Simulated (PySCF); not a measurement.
NMR data simulated for an unnamed compound:

¹H NMR (600 MHz, computed): δ 6.75 (m, 1H), 6.36 (m, 1H), 4.77 (s, 3H), 3.55 (m, 1H), 2.40 (s, 3H).

¹³C{¹H} NMR (computed): δ 207.8 (C), 113.9 (CH), 99.7 (CH), 63.7 (CH), 32.4 (CH3).

One averaged value for each set of equivalent atoms, non-relativistic Hamiltonian, one conformer, in vacuum. Shielding tensors at PBE0/pcSseg-1 (GIAO); coordinates at the GFN2-xTB level; PySCF 2.14.

Shifts are taken against calculated references (same method and geometry level): ¹H (31.72 ppm), ¹³C (186.93 ppm) vs TMS.

Q: Which of these does the molecule contain: a nitrile, a (CH3)2CH unit, a ketone, a Si–H bond, an ester?

A: 
- A nitrile: no.
- A (CH3)2CH unit: no.
- A ketone: yes (δC 207.8).
- A Si–H bond: yes (δH 4.77 (s)).
- An ester: no.

The data belong to `[C@@H]1(C(C)=O)[C@H](O[SiH3])O[C@H]1F`, C5H9FO3Si; they needn't prove each group on their own.

Carbon signals by region: 1 in the far downfield region (above 160 ppm), 1 in the sp2 and nitrile region (100–160 ppm), 2 at 50–100 ppm, 1 below 50 ppm. Above 160 ppm: 207.8, ketone carbonyl carbon.

Splittings by ¹⁹F in the carbon and heteronuclear signals aren't shown, as no couplings were computed. Shifts are as computed. Against solution values, carbons near 30 ppm lie about +3 ppm off and those near 130 ppm about +5 ppm. Of 1309 compounds with measured shifts, 239 miss one by over three times the rms of a fit or turn the order of signals round; such compounds aren't used in these exercises. Multiplicities follow the n + 1 count of equivalent neighbours, as no J values were calculated; m marks all less simple cases, F and P coupling included.

Run time: the PBE0/pcSseg-1 NMR shielding run behind this (19 atoms in its input) took 69 s of wall time on one thread of Arm Neoverse V1, with a peak memory of 1.1 GiB. The host was shared, so the time is rough.
